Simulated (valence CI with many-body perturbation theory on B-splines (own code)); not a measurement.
**E1 line list for At⁸⁰⁺**

Level of theory: valence CI with perturbative core correlation (CI+MBPT): three valence electrons over a frozen Dirac-Fock core [He], a basis of 11 s, 11 p, 10 d, 8 f, 5 g, 2 h functions for each j, with the one-electron correlation potential Σ1, the two-electron term Σ2, the three-electron term Σ3, Breit, model QED; selected CI, second order for the rest, scaled by the run's own slope (own B-spline code, finite nucleus).

The last digits are not significant, and no measured levels were compared; by estimate large intervals hold to a few tenths of a per cent, small ones and those within an open d or f shell to about a per cent.

Lines 51 to 100 of 576 in falling wavelength, among levels below 1677.1 Ry, chosen from the strongest by gf and those to the six lowest levels. Wavelengths and rates use the calculated energies. Electric multipoles are in the length gauge with retardation, E1 and E2 with the static RPA response of the core. Weak lines are less certain than strong ones. Lines between different terms over intervals too small for the method are left out, as are lines whose strength nearly cancels.

Levels are named by their leading jj configuration (3d3/2^4 stands for four electrons in 3d with j = 3/2), which in mixed levels can hold well under half, so a name can repeat and another be missing. Letters in brackets count levels of one name in rising energy.

| λ vac (nm) | Upper | Lower | A (s⁻¹) | S (a.u.) |
| --- | --- | --- | --- | --- |
| 4.408 | (2s 2p3/2 3d5/2) J=5/2 [b] | (2s 2p3/2 3p3/2) J=3/2 [b] | 1.18e+11 | 3.00e-02 |
| 4.378 | (2s 2p3/2 3d5/2) J=7/2 [b] | (2s 2p3/2 3p3/2) J=5/2 [b] | 1.51e+11 | 4.99e-02 |
| 4.329 | (2s^2 3d5/2) J=5/2 | (2s^2 3p3/2) J=3/2 | 1.46e+11 | 3.51e-02 |
| 4.261 | (2s 2p1/2 2p3/2) J=5/2 | (2s^2 2p3/2) J=3/2 | 1.21e+10 | 2.78e-03 |
| 3.572 | (2p1/2^2 4d3/2) J=3/2 | (2s 2p1/2 4d3/2) J=1/2 | 2.76e+11 | 2.49e-02 |
| 3.552 | (2s 2p1/2^2) J=1/2 | (2s^2 2p1/2) J=1/2 | 3.81e+10 | 1.68e-03 |
| 3.525 | (2p1/2^2 4p3/2) J=3/2 | (2s 2p1/2 4p3/2) J=1/2 | 3.65e+11 | 3.16e-02 |
| 3.449 | (2p1/2^2 2p3/2) J=3/2 | (2s 2p1/2 2p3/2) J=1/2 | 1.91e+10 | 1.54e-03 |
| 3.432 | (2s 2p1/2 4d3/2) J=3/2 [b] | (2s 2p1/2 4p1/2) J=1/2 [b] | 5.71e+11 | 4.56e-02 |
| 3.368 | (2s 2p1/2 4d3/2) J=1/2 | (2s 2p1/2 4p1/2) J=1/2 [b] | 9.10e+11 | 3.43e-02 |
| 3.358 | (2s^2 4d3/2) J=3/2 | (2s^2 4p1/2) J=1/2 | 1.09e+12 | 8.19e-02 |
| 3.353 | (2s 2p1/2 4d3/2) J=3/2 [a] | (2s 2p1/2 4p1/2) J=1/2 [a] | 1.08e+12 | 8.03e-02 |
| 3.348 | (2s 2p1/2 4d3/2) J=5/2 | (2s 2p1/2 4p1/2) J=3/2 | 1.07e+12 | 1.19e-01 |
| 3.316 | (2p1/2^2 4d3/2) J=3/2 | (2p1/2^2 4p1/2) J=1/2 | 8.18e+11 | 5.89e-02 |
| 3.291 | (2s 2p1/2 4d3/2) J=3/2 [b] | (2s 2p1/2 4p1/2) J=3/2 | 5.23e+11 | 3.68e-02 |
| 3.272 | (2s 2p1/2 4p3/2) J=3/2 [b] | (2s 2p1/2 4s) J=1/2 [b] | 7.74e+11 | 5.35e-02 |
| 3.236 | (2s 2p1/2 2p3/2) J=3/2 [b] | (2s^2 2p3/2) J=3/2 | 1.92e+10 | 1.29e-03 |
| 3.211 | (2s 2p1/2 4p3/2) J=3/2 [a] | (2s 2p1/2 4s) J=1/2 [a] | 1.45e+12 | 9.45e-02 |
| 3.207 | (2s 2p1/2 4p3/2) J=1/2 | (2s 2p1/2 4s) J=1/2 [b] | 1.21e+12 | 3.95e-02 |
| 3.202 | (2s^2 4p3/2) J=3/2 | (2s^2 4s) J=1/2 | 1.49e+12 | 9.63e-02 |
| 3.189 | (2s 2p1/2 4p3/2) J=5/2 | (2s 2p1/2 4s) J=3/2 | 1.45e+12 | 1.39e-01 |
| 3.181 | (2s 2p1/2 4p3/2) J=3/2 [b] | (2s 2p1/2 4s) J=3/2 | 6.79e+11 | 4.32e-02 |
| 3.161 | (2p1/2^2 4p3/2) J=3/2 | (2p1/2^2 4s) J=1/2 | 1.08e+12 | 6.73e-02 |
| 2.751 | (2p1/2^2 2p3/2) J=3/2 | (2s 2p1/2 2p3/2) J=5/2 | 1.07e+11 | 4.38e-03 |
| 1.453 | (2p1/2 2p3/2 3d3/2) J=5/2 [b] | (2p1/2 2p3/2 3p1/2) J=3/2 [b] | 1.91e+12 | 1.74e-02 |
| 1.446 | (2s 2p1/2 3d3/2) J=3/2 [b] | (2s 2p1/2 3p1/2) J=1/2 [b] | 1.83e+12 | 1.09e-02 |
| 1.442 | (2p1/2 2p3/2 3d3/2) J=3/2 [b] | (2p1/2 2p3/2 3p1/2) J=3/2 [b] | 2.06e+12 | 1.22e-02 |
| 1.406 | (2s 2p3/2 3d3/2) J=5/2 [a] | (2s 2p3/2 3p1/2) J=5/2 | 1.84e+12 | 1.52e-02 |
| 1.406 | (2s 2p3/2 3d3/2) J=5/2 [a] | (2s 2p3/2 3p1/2) J=3/2 [a] | 1.60e+12 | 1.32e-02 |
| 1.402 | (2s 2p3/2 3d3/2) J=3/2 [b] | (2s 2p3/2 3p1/2) J=1/2 | 1.85e+12 | 1.00e-02 |
| 1.398 | (2p3/2^2 3d3/2) J=7/2 | (2p3/2^2 3p1/2) J=5/2 | 3.55e+12 | 3.83e-02 |
| 1.397 | (2p3/2^2 3d3/2) J=3/2 [a] | (2p3/2^2 3p1/2) J=3/2 | 2.79e+12 | 1.50e-02 |
| 1.396 | (2s 2p3/2 3d3/2) J=5/2 [b] | (2s 2p3/2 3p1/2) J=3/2 [b] | 3.53e+12 | 2.84e-02 |
| 1.396 | (2p3/2^2 3d3/2) J=5/2 | (2p3/2^2 3p1/2) J=5/2 | 1.89e+12 | 1.52e-02 |
| 1.394 | (2p3/2^2 3d3/2) J=5/2 | (2p3/2^2 3p1/2) J=3/2 | 1.66e+12 | 1.34e-02 |
| 1.394 | (2s 2p3/2 3d3/2) J=3/2 [a] | (2s 2p3/2 3p1/2) J=3/2 [a] | 2.82e+12 | 1.51e-02 |
| 1.393 | (2p3/2^2 3d3/2) J=3/2 [b] | (2p3/2^2 3p1/2) J=1/2 | 3.49e+12 | 1.86e-02 |
| 1.391 | (2s^2 3d3/2) J=3/2 | (2s^2 3p1/2) J=1/2 | 3.43e+12 | 1.82e-02 |
| 1.391 | (2s 2p3/2 3d3/2) J=7/2 | (2s 2p3/2 3p1/2) J=5/2 | 3.46e+12 | 3.68e-02 |
| 1.390 | (2p1/2^2 3d3/2) J=3/2 | (2p1/2^2 3p1/2) J=1/2 | 3.52e+12 | 1.87e-02 |
| 1.389 | (2p3/2^2 3p3/2) J=5/2 | (2p3/2^2 3s) J=3/2 | 2.49e+12 | 1.98e-02 |
| 1.389 | (2p1/2 2p3/2 3d3/2) J=5/2 [a] | (2p1/2 2p3/2 3p1/2) J=3/2 [a] | 2.79e+12 | 2.22e-02 |
| 1.387 | (2p3/2^2 3p3/2) J=1/2 | (2p3/2^2 3s) J=3/2 | 5.25e+12 | 1.38e-02 |
| 1.386 | (2s 2p1/2 3d3/2) J=3/2 [a] | (2s 2p1/2 3p1/2) J=1/2 [a] | 3.38e+12 | 1.78e-02 |
| 1.386 | (2p3/2^2 3d3/2) J=1/2 | (2p3/2^2 3p1/2) J=3/2 | 3.63e+12 | 9.54e-03 |
| 1.384 | (2p1/2 2p3/2 3p3/2) J=3/2 [a] | (2p1/2 2p3/2 3s) J=3/2 [b] | 2.42e+12 | 1.27e-02 |
| 1.383 | (2s 2p3/2 3d3/2) J=1/2 [a] | (2s 2p3/2 3p1/2) J=3/2 [a] | 3.72e+12 | 9.71e-03 |
| 1.382 | (2p1/2 2p3/2 3d3/2) J=7/2 | (2p1/2 2p3/2 3p1/2) J=5/2 | 3.57e+12 | 3.72e-02 |
| 1.381 | (2s 2p1/2 3d3/2) J=5/2 | (2s 2p1/2 3p1/2) J=3/2 | 3.50e+12 | 2.73e-02 |
| 1.380 | (2p1/2 2p3/2 3d3/2) J=3/2 [a] | (2p1/2 2p3/2 3p1/2) J=1/2 | 1.99e+12 | 1.03e-02 |

The run behind this took 77 s of wall time on one thread of Arm Neoverse V2. The host was shared, so the time is rough.
